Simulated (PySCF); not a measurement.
Donors bound to In(H)3. Gas-phase values, no solvent. One relaxed conformer stands for each flexible species; it need not be the lowest. Strings in code marks are SMILES.

Level of theory: PySCF with B3LYP-D3(BJ)/def2-TZVP // PBE0-D4/def2-SVP. All candidates: neutral, multiplicity 1. B3LYP has the VWN-RPA correlation part, as in Gaussian. Excitations are Tamm–Dancoff values on a coarser integration grid. The basis has no diffuse functions, so Rydberg states are missing or too high.

```
Quantity               Result
-------------------  --------
S1 excitation (TDA)   4.20 eV
LUMO                 -2.04 eV
HOMO                 -6.90 eV
```

### Question
Which member has these values?
A. [In(H)3(S(CH3)2)]
B. [In(H)3(CH3OH)]
C. [In(H)3(pyridine)]
D. [In(H)3(NCH)]

### Answer
C, [In(H)3(pyridine)]. The others give [In(H)3(NCH)]: 5.12 eV, -1.26 eV, -7.19 eV; [In(H)3(CH3OH)]: 5.40 eV, -0.91 eV, -7.24 eV; [In(H)3(S(CH3)2)]: 5.81 eV, -0.49 eV, -7.25 eV
